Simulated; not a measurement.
The same path of AlH$_{7}$N$_{2}$O (11 atoms, charge 0, multiplicity 1) was run twice with different band settings. Lost on the way: Al1–H2, O9–H11. Made: H2–H11.

Method: RKS B3LYP-D4/6-31G*.

Relaxed end points:

```xyz
11
Properties=species:S:1:pos:R:3
Al -0.170 -0.044 0.123
H -0.185 -1.030 1.378
N 1.499 0.406 -0.583
H 2.282 -0.203 -0.363
H 1.575 0.642 -1.570
N -1.570 -0.036 -0.997
H -2.509 -0.294 -0.720
H -1.597 0.432 -1.895
O 0.084 1.745 1.092
H 0.980 1.724 0.629
H 0.242 1.627 2.044
```

```xyz
11
Properties=species:S:1:pos:R:3
Al 0.002 0.699 -0.567
H 0.046 -0.019 3.192
N 1.562 0.070 -1.148
H 1.661 -0.698 -1.800
H 2.474 0.421 -0.886
N -1.539 0.090 -1.204
H -1.653 -0.597 -1.937
H -2.439 0.409 -0.872
O -0.100 1.920 0.639
H 0.683 2.234 1.105
H -0.066 0.441 2.616
```

Common settings: movable images 7; climbing image yes; optimiser quadratic models (default); start path through a guess of the saddle point; force threshold 0.05 eV/Å; end points relaxed.

| run | spring | iteration limit |
| --- | --- | --- |
| 1 | 5.0 eV/Å² | 53 |
| 2 | 2.0 to 10.0 eV/Å², energy-weighted | 60 |

Problem. What does each run give, and how far can it be trusted?

Solution. Run 1: converged after 21 iterations, highest image 0.840 eV above the first end. The profile has 3 maxima (images 1, 3, 6) with wells between them (images 2, 5): this band takes more than one step, which may be the mechanism or a detour left from its start path. A vibrational analysis at the climbing image gives one clearly imaginary mode, 1261i cm⁻¹: a first-order saddle point.
Run 2: converged after 45 iterations, highest image 0.840 eV above the first end. Another band between the same ends (7 images) ends at a top of the same energy, where a vibrational analysis finds 1 clearly imaginary mode.
The orbitals stay closed-shell, which can raise the energy where a bond breaks towards radicals; this wasn't checked here.

Wall time of the runs: B3LYP-D4/6-31G* relaxation (2 runs, 11 atoms), 42 to 51 s each; B3LYP-D4/6-31G* vibrational analysis, 2.4 min; B3LYP-D4/6-31G* path search (2 runs, 11 atoms), 7.7 to 15 min each. They ran on one thread of Arm Neoverse V2. Launch command: `dft run input.yaml --threads 1 --pin off --max-ram 2048MiB --backend cpu --events-out ev --progress --plain --runs-dir out`. This isn't a like-for-like benchmark. The hosts were shared, so the times are rough. The program was a development build.
